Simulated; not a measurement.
All-electron atom: Mo7+ in [Ar] 3d10 4s2 4p5 (the NIST ground configuration). Method: scalar-relativistic Kohn-Sham, exchange-only PBE, spin-polarised, spherical densities, finite nucleus; open shells are filled with parallel spins first (spin-orbit coupling, left out, can overturn this in heavy ions); Fermi nuclear charge, rms radius 4.4091 fm; computed with a radial shooting solver on a logarithmic mesh with Libxc functionals.

Radial electron density D(r) = 4 pi r^2 rho(r):

r (bohr),D(r) (e/bohr),spin D(r)
0.001362,1.451,-0.00000866
0.001547,1.823,-0.0000106
0.001759,2.285,-0.0000128
0.001999,2.857,-0.0000153
0.002272,3.563,-0.0000179
0.002562,4.369,-0.0000202
0.002911,5.413,-0.0000220
0.003309,6.679,-0.0000224
0.003761,8.204,-0.0000199
0.004274,10.02,-0.0000121
0.004858,12.18,0.00000507
0.005521,14.70,0.0000377
0.006275,17.60,0.0000959
0.007132,20.90,0.000195
0.008106,24.57,0.000358
0.00914,28.32,0.000602
0.01039,32.56,0.00101
0.01181,36.91,0.00164
0.01342,41.20,0.00261
0.01525,45.20,0.00407
0.01733,48.63,0.00624
0.0197,51.24,0.00939
0.02239,52.78,0.0139
0.02545,53.12,0.0202
0.02892,52.27,0.0288
0.03287,50.47,0.0400
0.03706,48.34,0.0533
0.04212,46.22,0.0704
0.04788,45.02,0.0898
0.05441,45.45,0.110
0.06185,47.88,0.128
0.07029,52.15,0.141
0.07989,57.46,0.144
0.0908,62.41,0.133
0.1032,65.38,0.107
0.1173,65.11,0.0680
0.1322,61.56,0.0290
0.1503,55.11,-0.000653
0.1708,47.91,-0.000276
0.1942,42.44,0.0432
0.2207,40.56,0.129
0.2508,42.48,0.234
0.285,46.46,0.318
0.324,49.58,0.338
0.3682,49.14,0.272
0.4185,44.11,0.144
0.4756,35.55,0.0230
0.5363,26.56,-0.00342
0.6095,18.41,0.122
0.6927,13.21,0.405
0.7873,10.85,0.767
0.8948,10.05,1.08
1.017,9.356,1.21
1.156,7.930,1.12
1.314,5.830,0.860
1.493,3.636,0.550
1.697,1.899,0.291
1.913,0.8694,0.133
2.175,0.3083,0.0473
2.472,0.08620,0.0132
2.809,0.01843,0.00278
3.193,0.002918,0.000429
3.629,0.0003303,0.0000467

D(r) has 3 maxima, at r = 0.0246, 0.109, 0.343 bohr, and minima at 0.0494, 0.219 bohr, inside which lie 2.02, 11.04 electrons.

Time and hardware: the run behind this needed 0.15 s of wall time on one thread of Arm Neoverse V2. The host was shared with other jobs, which can slow a run.
